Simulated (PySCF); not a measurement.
Working out the ionisation energy of At⁺

At⁺ [Xe] 4f14 5d10 6s2 6p4 (3P) → At²⁺ [Xe] 4f14 5d10 6s2 6p3 (4S). Calculation: PySCF 2.14, in cc-pVTZ-PP with ECP60MDF; scalar relativity through the core potential. Frozen: 5s2 5p6 5d10. Energies in hartree (1 hartree = 27.21139 eV):

| part | At⁺ (lower) | At²⁺ (upper) |
| --- | --- | --- |
| UHF | -261.028009 | -260.415191 |
| CCSD correlation | -0.088138 | -0.061601 |
| (T) | -0.002049 | -0.001294 |

Problem. What does Hartree-Fock give?

Solution. (-260.415191) − (-261.028009) = 0.612818 hartree = 16.676 eV.

Problem. What do CCSD and CCSD(T) give?

Solution. The CCSD correlation energies differ by 0.026537 hartree = 0.722 eV and the triples by 0.000755 hartree = 0.021 eV, so CCSD gives 17.398 eV and CCSD(T) 17.419 eV.

Reference: 17.88 ± 0.02 eV (semi-empirical (NIST evaluation); NIST Atomic Spectra Database, ionization energies), between the lowest levels; spin-orbit coupling is absent from the calculation.

What remains against the reference includes basis incompleteness, the frozen core and higher excitations.

Run times: of two of the runs behind this (PySCF), the shorter took 0.27 s of wall time and the longer 0.33 s, on one thread of Arm Neoverse V2. The hosts were shared, so the times are rough. Work shared with other runs, such as the integrals, isn't counted.
